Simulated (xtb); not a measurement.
H₂P, charge +1, singlet, geometry from GFN2-xTB (a state made from the parent by changing its charge); GFN2-xTB (xtb).

xtb was given this input:
```
$ xtb mol.xyz --gfn 2 --chrg 1 --grad --json

# file mol.xyz
3

P      0.00298876    -0.00086836     0.11361593
H     -0.02221062     1.04462925    -0.84419066
H     -0.02262082    -1.03160389    -0.86004835
```

It wrote (shortened):

```
   ID    Z sym.   atoms
    1   15 P      1
    2    1 H      2, 3

           -------------------------------------------------
          |                Calculation Setup                |
           -------------------------------------------------

           -------------------------------------------------
          |                 G F N 2 - x T B                 |
           -------------------------------------------------

          ...................................................
          :                      SETUP                      :
          :.................................................:
          :  # basis functions                  12          :
          :  # atomic orbitals                  11          :
          :  # shells                            5          :
          :  # electrons                         6          :
          :  max. iterations                   250          :
          :  Hamiltonian                  GFN2-xTB          :
          :  restarted?                      false          :
          :  GBSA solvation                  false          :
          :  PC potential                    false          :
          :  electronic temp.          300.0000000     K    :
          :  accuracy                    1.0000000          :
          :  -> integral cutoff          0.2500000E+02      :
          :  -> integral neglect         0.1000000E-07      :
          :  -> SCF convergence          0.1000000E-05 Eh   :
          :  -> wf. convergence          0.1000000E-03 e    :
          :  Broyden damping             0.4000000          :
          :  net charge                          1          :
          :  unpaired electrons                  0          :
          ...................................................

 iter      E             dE          RMSdq      gap      omega  full diag
   1     -2.9724291 -0.297243E+01  0.198E+01    2.61       0.0  T
   2     -3.0019123 -0.294832E-01  0.117E+01    2.17       1.0  T
   3     -3.0043167 -0.240440E-02  0.229E+00    1.67       1.0  T
   4     -3.0061724 -0.185570E-02  0.766E-01    1.90       1.0  T
   5     -3.0065295 -0.357051E-03  0.206E-01    1.83       1.0  T
   6     -3.0065504 -0.209766E-04  0.173E-02    1.85       3.3  T
   7     -3.0065503  0.119140E-06  0.200E-02    1.85       2.9  T
   8     -3.0065505 -0.201589E-06  0.849E-04    1.85      68.0  T
   9     -3.0065505 -0.284234E-09  0.103E-04    1.85     561.2  T

   *** convergence criteria satisfied after 9 iterations ***

         :::::::::::::::::::::::::::::::::::::::::::::::::::::
         ::                     SUMMARY                     ::
         :::::::::::::::::::::::::::::::::::::::::::::::::::::
         :: total energy              -2.991383497376 Eh    ::
         :: gradient norm              0.000002180014 Eh/a0 ::
         :: HOMO-LUMO gap              1.851414546484 eV    ::
         ::.................................................::
         :: SCC energy                -3.006550517305 Eh    ::
         :: -> isotropic ES            0.134499287754 Eh    ::
         :: -> anisotropic ES         -0.018636428875 Eh    ::
         :: -> anisotropic XC          0.005524002375 Eh    ::
         :: -> dispersion             -0.000310683589 Eh    ::
         :: repulsion energy           0.015167019929 Eh    ::
         :: add. restraining           0.000000000000 Eh    ::
         :: total charge               1.000000000000 e     ::
         :::::::::::::::::::::::::::::::::::::::::::::::::::::

           -------------------------------------------------
          |                Property Printout                |
           -------------------------------------------------

    * Orbital Energies and Occupations

         #    Occupation            Energy/Eh            Energy/eV
      -------------------------------------------------------------
         1        2.0000           -0.9218220             -25.0841
         2        2.0000           -0.7258945             -19.7526
         3        2.0000           -0.6912926             -18.8110 (HOMO)
         4                         -0.6232543             -16.9596 (LUMO)
         5                         -0.4328522             -11.7785
         6                         -0.3437820              -9.3548
         7                         -0.2483362              -6.7576
         8                         -0.2416859              -6.5766
         9                         -0.2375180              -6.4632
        10                          0.1914388               5.2093
        11                          0.6374117              17.3449
      -------------------------------------------------------------
                  HL-Gap            0.0680382 Eh            1.8514 eV
             Fermi-level           -0.6580240 Eh          -17.9057 eV

     #   Z          covCN         q      C6AA      α(0)
     1  15 P        1.951     0.636   151.041    23.217
     2   1 H        0.976     0.182     1.191     1.706
     3   1 H        0.976     0.182     1.191     1.706

 Mol. C6AA /au·bohr⁶  :        208.762797
 Mol. C8AA /au·bohr⁸  :       9795.651642
 Mol. α(0) /au        :         26.628613

Wiberg/Mayer (AO) data.
largest (>0.10) Wiberg bond orders for each atom

 ---------------------------------------------------------------------------
     #   Z sym  total        # sym  WBO       # sym  WBO       # sym  WBO
 ---------------------------------------------------------------------------
     1  15 P    1.928 --     2 H    0.964     3 H    0.964
     2   1 H    0.967 --     1 P    0.964
     3   1 H    0.967 --     1 P    0.964
 ---------------------------------------------------------------------------

Topologies differ in total number of bonds
Writing topology from bond orders to xtbtopo.mol

molecular dipole:
                 x           y           z       tot (Debye)
 q only:       -0.012       0.003      -0.449
   full:       -0.020       0.006      -0.772       1.964
molecular quadrupole (traceless):
                xx          xy          yy          xz          yz          zz
 q only:       -1.186       0.000       0.914       0.038       0.005       0.272
  q+dip:       -1.876       0.000       1.393       0.062       0.007       0.483
   full:        0.614       0.000       0.452      -0.044       0.012      -1.066

           -------------------------------------------------
          | TOTAL ENERGY               -2.991383497376 Eh   |
          | GRADIENT NORM               0.000002180014 Eh/α |
          | HOMO-LUMO GAP               1.851414546484 eV   |
           -------------------------------------------------

normal termination of xtb
```
